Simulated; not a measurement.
The same ligand exchange along the group B, Al, Ga, In.

Gas-phase electronic energies from the program, PBE0-D4/def2-TZVP geometries. CCSD(T)/CBS is the MP2 limit (def2-TZVPP, def2-QZVPP) plus CCSD(T) − MP2 in def2-TZVPP, frozen cores. This one scheme is used for every species. Functionals use def2-TZVPP. Elements past krypton have def2 core potentials. For Ga, In, Se outer-core shells are correlated without core-valence functions, which leaves a few kJ/mol of doubt a bond. Scalar relativity is left out up to krypton. Each species was taken in one conformer, which may not be the lowest.

```csv
reaction,CCSD(T)/CBS(def2) (kcal/mol)
`FB(F)[SeH]` + CH₃SH → `CSB(F)F` + H₂Se,-2.7
`[F][Al]([F])[SeH]` + CH₃SH → `C[S][Al]([F])[F]` + H₂Se,?
`[F][Ga]([F])[SeH]` + CH₃SH → `C[S][Ga]([F])[F]` + H₂Se,3.9
`[F][In]([F])[SeH]` + CH₃SH → `C[S][In]([F])[F]` + H₂Se,6.5
```

Task: Fill in the missing values. (Best estimate.)

Result: Computed: `[F][Al]([F])[SeH]` + CH₃SH → `C[S][Al]([F])[F]` + H₂Se: +3.4 kcal/mol.

Largest T1 diagnostic: 0.016, for `C[S][In]([F])[F]`.

Wall times of runs on species here: PBE0-D4/def2-TZVP vibrational analysis (10 runs), 4.5 s to 4.4 min each. They ran on 2 to 4 threads of various AMD EPYC, Arm Neoverse and Intel Xeon processors (where recorded), plus one NVIDIA H100 GPU for one of the runs. Some shared hosts and GPUs; development build.
